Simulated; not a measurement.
All-electron atom: Pu43+ in [Kr] 4d10 4f5.

Method: scalar-relativistic Kohn-Sham, PBE, spin-polarised, spherical densities, finite nucleus; open shells are filled with parallel spins first (spin-orbit coupling, left out, can overturn this in heavy ions); Fermi nuclear charge, rms radius 5.8948 fm; computed with a radial shooting solver on a logarithmic mesh with Libxc functionals.

Energy parts (Ry):
total: -56853.4889
kinetic: 67763.1229
electron-nucleus: -137538.2615
Hartree: 13755.1612
exchange-correlation: -833.5115

Orbitals (lengths in bohr, moments of r in powers of bohr; <r^-3> diverges for s and p1/2):
| orbital | occ. | eigenvalue (Ry) | <r^-3> |
|---|---|---|---|
| 1s up | 1 | -9112.924 | - |
| 1s down | 1 | -9112.925 | - |
| 2s up | 1 | -1825.792 | - |
| 2s down | 1 | -1825.768 | - |
| 2p up | 3 | -1529.687 | 52080 |
| 2p down | 3 | -1529.666 | 52090 |
| 3s up | 1 | -561.5528 | - |
| 3s down | 1 | -560.9325 | - |
| 3p up | 3 | -479.4863 | 12880 |
| 3p down | 3 | -478.8239 | 12910 |
| 3d up | 5 | -410.9864 | 1403 |
| 3d down | 5 | -410.4752 | 1407 |
| 4s up | 1 | -231.7309 | - |
| 4s down | 1 | -230.8690 | - |
| 4p up | 3 | -203.2443 | 3897 |
| 4p down | 3 | -202.4542 | 3876 |
| 4d up | 5 | -176.4819 | 408.6 |
| 4d down | 5 | -175.6911 | 405.8 |
| 4f up | 5 | -150.6589 | 99.36 |
| 4f down | 0 | -149.7064 | 98.98 |

The highest occupied level is 4f up at -2049.8 eV. For comparison, the ionisation energy in NIST's Atomic Spectra Database is 2070 eV (theoretical). In exact Kohn-Sham theory the highest level is minus the ionisation energy; the functional's error, spin-orbit coupling or QED terms that a run lacks, the filling of open shells and the uncertainty of a tabulated value can all part the two. The electron density at the nucleus is 8.014e+06 e/bohr^3 (large components only). The density falls to 0.001 e/bohr^3 at r = 0.94 bohr. The spin density at the nucleus is -109.1 e/bohr^3 (1s 0.3, 2s -26.2, 3s -251.1, 4s 167.9).

The calculation behind this took 0.19 s of wall time on one thread (processor not recorded).
